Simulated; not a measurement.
Abridged output of a molecular run:

```
Functional definition: HF
1481 factors; integrals over basis functions are off by at most 1.1e-3 eV
mean field evaluation 1: about -4992.3941 eV, gradient 3.9e1 eV
mean field evaluation 2: about -4992.6387 eV, gradient 3.9e1 eV
mean field evaluation 4: about -4996.8523 eV, gradient 4.7e0 eV
mean field evaluation 8: about -4996.9302 eV, gradient 2.3e-1 eV
mean field -4996.93060539 eV, -183.6338127067 hartree, gradient 2.5e-6 eV, S^2 0.000000; 0 other end points of the search recorded, 0 dependent functions left out
5 core orbitals not correlated: weight in the atoms' cores, before any rotation towards them, 1.000 or more for the frozen orbitals, at most 0.000 for the correlated occupied ones
reference -4996.93060539 eV, -183.6338127067 hartree; 13, 13 occupied and 235, 235 virtual orbitals, 1481 factors
second order -20.85916517 eV of doubles, -0.00000000 eV of singles
cycle   1  -21.25022244 eV  change   -3.9e-1 eV  update   9.6e-2
cycle   2  -21.76641291 eV  change   -5.2e-1 eV  update   2.7e-2
cycle   3  -21.86173685 eV  change   -9.5e-2 eV  update   1.3e-2
cycle   4  -21.85470192 eV  change    7.0e-3 eV  update   3.3e-3
cycle   5  -21.85406849 eV  change    6.3e-4 eV  update   1.6e-3
cycle   6  -21.85424707 eV  change   -1.8e-4 eV  update   4.8e-4
cycle   7  -21.85403494 eV  change    2.1e-4 eV  update   2.0e-4
cycle   8  -21.85400983 eV  change    2.5e-5 eV  update   7.4e-5
cycle   9  -21.85403112 eV  change   -2.1e-5 eV  update   3.0e-5
perturbative correction -1.00177656 eV, -0.0368146097 hartree
Total energy: -5019.78641307 eV, -184.4737481470 hartree
```

Its atoms:

Cartesian coordinates in Å:
```
B -0.7752 0.6038 0.9730
C -0.3472 0.2247 -0.3952
N -1.0726 -0.4593 -1.3320
B 0.7043 -0.1949 1.0080
C 1.1359 0.2396 -0.4593
H 0.3307 0.9809 1.5743
H -1.7634 0.7630 1.6068
H -1.9829 -0.8002 -1.0751
H -0.5703 -1.0425 -1.9798
H 1.1432 -1.0010 1.7665
H 1.6151 1.2051 -0.5833
H 1.5823 -0.5193 -1.1038
```

(1) Which basis set was used?
A. def2-TZVPP
B. def2-SVP
C. def2-TZVPPD
D. def2-QZVPP

(2) Write the keys of the input that set method, charge and spin (a neutral closed shell needs none for the last two).

## Answers

(1) A. It gives 253 functions.

(2) 
```yaml
correlation: {method: ccsd_t}
```

Wall-clock time of a run on this molecule (12 atoms): CCSD(T)/def2-TZVPP single point, 1.9 min. It ran on 4 threads of Arm Neoverse V1. The host was shared, and the program was a development build.
